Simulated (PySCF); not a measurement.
## Telling settings apart by their effects on wB97X-D/pcSseg-2 results

All runs: PySCF with density fitting, gas phase, non-relativistic, closed shells, each molecule at its own PBE0-D3(BJ)/def2-TZVP geometry. Shieldings use GIAOs. Starting from wB97X-D/pcSseg-2, one thing was changed at a time: the functional to B97-2, the functional to PBE0, the functional to KT3.

Changes against wB97X-D/pcSseg-2 in 6 molecules:

| molecule | changed to | mean 15N shielding (ppm) | HOMO energy (eV) | mean 1H shielding (ppm) | mean 13C shielding (ppm) |
| --- | --- | --- | --- | --- | --- |
| c1ccc2[nH]ncc2c1 | B97-2 | +5.5 | +1.94 | +0.07 | +3.7 |
| c1ccc2[nH]ncc2c1 | PBE0 | +1.5 | +1.70 | -0.10 | +1.7 |
| c1ccc2[nH]ncc2c1 | KT3 | +16.2 | +2.68 | +0.25 | +10.4 |
| N#Cc1ccccc1O | B97-2 | +5.5 | +1.96 | +0.07 | +3.5 |
| N#Cc1ccccc1O | PBE0 | -1.5 | +1.71 | -0.10 | +1.4 |
| N#Cc1ccccc1O | KT3 | +21.1 | +2.74 | +0.28 | +9.9 |
| Fc1cccc(Cl)n1 | B97-2 | +7.9 | +1.99 | +0.11 | +3.7 |
| Fc1cccc(Cl)n1 | PBE0 | +2.5 | +1.75 | -0.08 | +1.6 |
| Fc1cccc(Cl)n1 | KT3 | +21.6 | +2.80 | +0.33 | +9.9 |
| N#Cc1cccc(O)c1 | B97-2 | +5.5 | +1.97 | +0.08 | +3.5 |
| N#Cc1cccc(O)c1 | PBE0 | -1.0 | +1.72 | -0.09 | +1.4 |
| N#Cc1cccc(O)c1 | KT3 | +22.3 | +2.76 | +0.29 | +9.9 |
| Fc1cccnc1Cl | B97-2 | +10.2 | +1.99 | +0.10 | +3.6 |
| Fc1cccnc1Cl | PBE0 | +3.2 | +1.75 | -0.07 | +1.5 |
| Fc1cccnc1Cl | KT3 | +28.6 | +2.80 | +0.34 | +9.9 |
| c1ccn2ccnc2c1 | B97-2 | +4.1 | +1.91 | +0.07 | +3.7 |
| c1ccn2ccnc2c1 | PBE0 | +0.4 | +1.68 | -0.11 | +1.7 |
| c1ccn2ccnc2c1 | KT3 | +12.9 | +2.61 | +0.21 | +10.1 |

For `N#COc1ccccc1` the wB97X-D/pcSseg-2 run gave mean 15N shielding 52.2 ppm, HOMO energy -9.34 eV, mean 1H shielding 23.90 ppm, mean 13C shielding 50.0 ppm. The changed runs lost their labels:

| run | mean 15N shielding (ppm) | HOMO energy (eV) | mean 1H shielding (ppm) | mean 13C shielding (ppm) |
| --- | --- | --- | --- | --- |
| A | 70.2 | -6.53 | 24.21 | 59.9 |
| B | 57.5 | -7.34 | 24.00 | 53.5 |
| C | 52.3 | -7.59 | 23.82 | 51.4 |

**Question.** Which run belongs to which change?

**Answer.** A: KT3; B: B97-2; C: PBE0.

| run | change of mean 15N shielding (ppm), here / mean of the others | change of HOMO energy (eV), here / mean of the others | change of mean 1H shielding (ppm), here / mean of the others | change of mean 13C shielding (ppm), here / mean of the others | next best match |
| --- | --- | --- | --- | --- | --- |
| A | +18.0 / +20.4 | +2.81 / +2.73 | +0.31 / +0.28 | +9.9 / +10.0 | B97-2 |
| B | +5.3 / +6.5 | +2.00 / +1.96 | +0.10 / +0.08 | +3.5 / +3.6 | PBE0 |
| C | +0.1 / +0.9 | +1.75 / +1.72 | -0.08 / -0.09 | +1.4 / +1.5 | B97-2 |

Each run is given to the change whose mean effect on the other molecules lies nearest, every quantity measured in units of its scatter between molecules.

**Question.** Would one quantity have been enough? Give each run to the change with the nearest mean effect on that quantity alone.

**Answer.** mean 15N shielding: 3 of 3 runs rightly; HOMO energy: 3 of 3 runs rightly; mean 1H shielding: 3 of 3 runs rightly; mean 13C shielding: 3 of 3 runs rightly.

Only sets that this rule tells apart clearly are shown.

Wall times with 11 to 15 atoms in the input: B97-2/pcSseg-2 NMR shielding (7 runs), 30 s to 2 min each; PBE0/pcSseg-2 NMR shielding (7 runs), 34 s to 2.5 min each; wB97X-D/pcSseg-2 NMR shielding (7 runs), 40 s to 2.5 min each; KT3/pcSseg-2 NMR shielding (7 runs), 43 s to 2.8 min each. They ran on 1 to 2 threads of various AMD EPYC and Intel Xeon processors. Each time covers all that its run computed. The hosts were shared with other jobs.
